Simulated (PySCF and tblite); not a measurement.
Results of a calculation; reference values are marked as such.
C₇H₇NO, numbered as in [N:1]#[C:2][CH2:3][C:4]1=[CH:5][CH2:6][CH:7]=[CH:8][O:9]1. The ensemble was built from 60 distance-geometry starts (ETKDG and KDG, MMFF94s, GFN2-xTB) and rests on GFN2-xTB geometries. Weights use B3LYP-D3(BJ)/def2-SVP (IEF-PCM, acetonitrile) energies plus GFN2-xTB zero-point and thermal terms (modes under about 50 cm⁻¹ blended into free rotors). Symmetry numbers and mirror images are counted. Conformers within 2 kcal/mol (GFN2-xTB free energy) were kept, 9 at most. GIAO shieldings: B97-2/pcSseg-1 (IEF-PCM, acetonitrile). Shifts are against TMS (¹H), TMS (¹³C) at the same level. Programs: PySCF with density fitting and tblite.

Torsions listed: C2–C3–C4–O9. The 6-ring runs over atoms 4–5–6–7–8–9. Of a mirror pair one member is shown.

| conformer | shape | point group | mirror pair | ΔE(DFT) | Δ(G−E) at 298.15 K | δ C5 (ppm) |
| --- | --- | --- | --- | --- | --- | --- |
| 1 | 6-ring flat; 180° | Cs | no | 0.00 | 0.00 | 104.5 |
| 2 | 6-ring flat; 95° | C1 | yes | 1.43 | 0.37 | 109.1 |

Energies in kcal/mol; the thermal term leaves out symmetry numbers and mirror images.

Problem. Work out the weights at 298.15 K and the ¹³C shift of C5 under fast exchange.

Solution. RT = 0.592 kcal/mol. Each conformer gets RT ln(σ/g), with σ the rotational symmetry number and g = 2 for a mirror pair: 1: σ = 1, g = 1, G = 0.00 + 0.00 + 0.00 = 0.00, 0.00 above the lowest, exp(−ΔG/RT) = 1.000; 2: σ = 1, g = 2, G = 1.43 + 0.37 − 0.41 = 1.39, 1.39 above the lowest, exp(−ΔG/RT) = 0.096. The sum is 1.096, so the weights are 91.2, 8.8 %. The averaged shift is 104.9 ppm. At 298.15 K the leading conformer alone gives 104.5 ppm and bare DFT energies give 104.9 ppm.

Time and hardware: the calculation behind this (16 atoms in its input) took 2.9 min of wall time on one thread of AMD EPYC. The host was shared, so the time is rough.
